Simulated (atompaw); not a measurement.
Pseudopotential generation for silver: PAW (atompaw), PBEsol, scalar-relativistic.

* Element: Ag
* Generator: atompaw 4.2.0.5
* Type: PAW
* Functional: PBEsol
* Relativity: scalar-relativistic
* Frozen core: [Ar] 3d10
* Valence charge: 19
* Reference configuration: 4s2 4p6 4d10 5s1 5p0
* Partial waves: 4s (bound): rc 1.60 bohr; 5s (bound): rc 2.25 bohr; 4p (bound): rc 1.75 bohr; 5p (bound, empty): rc 2.25 bohr; 4d (bound): rc 2.25 bohr; 4d channel at 0.9 Ry: rc 2.25 bohr
* Local potential: troulliermartins scheme with l = 3 at 0 Ry, radius 2.10 bohr
* Core correction: smooth core density matched at 1.70 bohr
* Augmentation charge: besselshape compensation charge, radius 2.25 bohr; PAW radius 2.25 bohr; waves and projectors: custom rrkj gramschmidtortho

(1) Does this generation succeed?

Answers

(1) No. atompaw 4.2.0.5 stopped with "atompaw: The overlap operator has at least one negative eigenvalue!": the overlap operator built from these waves and projectors is not positive definite.

Time and hardware: the atompaw run behind this lasted 11 s of wall time on one thread (processor not recorded).
